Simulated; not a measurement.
A set of 12 reactions (group exchange), with CCSD(T)/CBS values in kJ/mol:

| reaction | ΔE |
| --- | --- |
| `BC([SiH3])B[SiH3]` + `BOCO` → `OCOB[SiH3]` + `BC(B)[SiH3]` | 8.4 |
| `CC(F)(F)CCl` + `[SiH3][SnH3]` → `ClC[SiH2][SnH3]` + `CC(F)F` | -13.4 |
| `[GaH2][CH2][GeH3]` + `BCCl` → `B[CH](Cl)[GeH3]` + `[CH3][GaH2]` | -4.6 |
| `CCC=O` + `C=CC=C` → `C=C/C=C/C` + `CC=O` | -12.8 |
| `[F][GeH2][AlH2]` + `FC[SiH3]` → `F[CH]([AlH2])[SiH3]` + `[F][GeH3]` | 31.6 |
| `C=C[SiH2]N[SiH2]O` + CH₄ → `C[SiH2]N[SiH2]O` + `C=C` | 6.9 |
| `N[SiH2]SS` + `CBCl` → `N[SiH2]CBCl` + `SS` | 57.3 |
| `C[SiH2]N[SiH3]` + `[CH3][GeH2][F]` → `[CH3][GeH]([F])[SiH3]` + `C[SiH2]N` | 44.3 |
| `[F][In]([Cl])[SeH]` + `[CH3][AlH][OH]` → `[OH][AlH][CH2][SeH]` + `[F][InH][Cl]` | 141.4 |
| `CC(=N)BO` + `[SbH3]` → `O[BH][SbH2]` + `CC=N` | 2.3 |
| `C[SiH2]C1C=N1` + `CC(F)Cl` → `C[SiH2]C(F)Cl` + `CC1C=N1` | 20.1 |
| `Cl[SiH2][S][GeH2][Cl]` + GeH₄ → `[Cl][GeH2][GeH3]` + `S[SiH2]Cl` | 25.9 |

Calculated with an electronic-structure code (gas phase, PBE0-D4/def2-TZVP geometries, no zero-point term in ΔE). CCSD(T)/CBS adds triple-zeta CCSD(T) − MP2 to the extrapolated MP2 energy (def2 sets, frozen cores). This one scheme is used for every species. Functionals use def2-TZVPP. B3LYP here is the variant with VWN-RPA as its local correlation; programs differ in this. def2 core potentials past Kr. For Ga, Ge, In, Sb, Se, Sn outer-core shells are correlated without core-valence functions, which leaves a few kJ/mol of doubt a bond. Scalar relativity is left out up to krypton. Each species was taken in one conformer, which may not be the lowest. Close contacts that the SMILES don't draw, and that count in the energies: Se···Al 2.72 Å in `[OH][AlH][CH2][SeH]`.

Task: Give the mean, mean absolute and largest difference (level minus CCSD(T)/CBS, kJ/mol) for: PBE-D4, r2SCAN-D4, PBE0-D4, ωB97M-V, B2PLYP, PBE, r2SCAN, PBE0, B3LYP, HF/def2-TZVPP, MP2/def2-TZVPP, SCS-MP2/def2-TZVPP, HF/def2-QZVPP, CCSD/CBS(def2). (Estimate.)

Result: the program gave:
```
             level  mean  mean absolute  largest
            PBE-D4  -3.3            4.8    -17.7
         r2SCAN-D4  -1.0            2.6     -5.7
           PBE0-D4  -1.5            2.9    -10.9
           ωB97M-V  -0.7            2.3      5.5
            B2PLYP  -0.2            1.7     -4.1
               PBE  -4.0            5.4    -19.2
            r2SCAN  -1.3            2.5     -6.1
              PBE0  -2.2            3.5    -12.1
             B3LYP  -1.5            4.0    -11.5
     HF/def2-TZVPP   4.1            6.7     15.1
    MP2/def2-TZVPP   0.7            2.5      6.8
SCS-MP2/def2-TZVPP   1.0            2.5      9.1
     HF/def2-QZVPP   4.0            6.7     16.6
    CCSD/CBS(def2)   0.2            1.4     -3.0
```

The largest T1 diagnostic in the set is 0.015, for `[F][InH][Cl]` (customary mark 0.02).

CCSD(T)/CBS is a level of theory with its own doubt, and the functionals carry their triple-zeta basis error, so these figures describe this set and don't rank the functionals.

Wall-clock times of runs on species here (4 to 15 atoms): PBE-D4/def2-TZVPP single point (48 runs), 0.3 to 14 s each on 2 to 4 threads, plus one NVIDIA H100 GPU for 3 of the runs; r2SCAN-D4/def2-TZVPP single point (48 runs), 0.6 to 14 s each on 2 to 4 threads, plus one NVIDIA H100 GPU for 3 of the runs; CCSD(T)/def2-QZVPP single point (5 runs), 4.8 to 33 s each on 2 threads, plus one NVIDIA H100 GPU for one of the runs; wB97M-V/def2-TZVPP single point (48 runs), 0.9 to 18 s each on 2 to 4 threads, plus one NVIDIA H100 GPU for 3 of the runs; PBE0-D4/def2-TZVP relaxation (48 runs), 0.85 to 51 s each on 2 to 4 threads, plus one NVIDIA H100 GPU for 3 of the runs; PBE0-D4/def2-TZVP vibrational analysis (39 runs), 1.7 s to 4.1 min each on 2 to 4 threads. They ran on various AMD EPYC, Arm Neoverse and Intel Xeon processors (where recorded). Some hosts and some GPUs were shared with other jobs. The program was a development build.
